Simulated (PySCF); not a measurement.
**Radial density of Fr⁶¹⁺ (francium, charge +61)**

B97-3, [Ar] 3d8, high-spin 3F determinant. Computed with PySCF 2.14 in an uncontracted even-tempered set (17 s from 17 bohr⁻², ratio 2.5; 13 p from 23 bohr⁻², ratio 2.5; 7 d from 23 bohr⁻², ratio 2.5; 4 f from 89 bohr⁻², ratio 2.7; 3 g from 130 bohr⁻², ratio 2.7), with the spin-free X2C one-electron Hamiltonian (Gaussian nucleus).

```tsv
r (bohr)	4πr²ρ (e/bohr)	4πr²(ρα − ρβ)
0.0131	117.3	0.0083
0.0220	108.9	0.1266
0.0369	152.8	1.1414
0.0621	136.2	6.1642
0.104	114.8	14.7538
0.176	91.63	9.4564
0.296	6.853	0.6750
0.497	0.02106	0.0025
```

Densities and radii are taken from the X2C orbitals without a picture-change correction, which distorts them close to the nucleus.

Spin-orbit coupling is strong in this species (close to jj coupling), so the high-spin LS determinant is a model state, not a physical level.
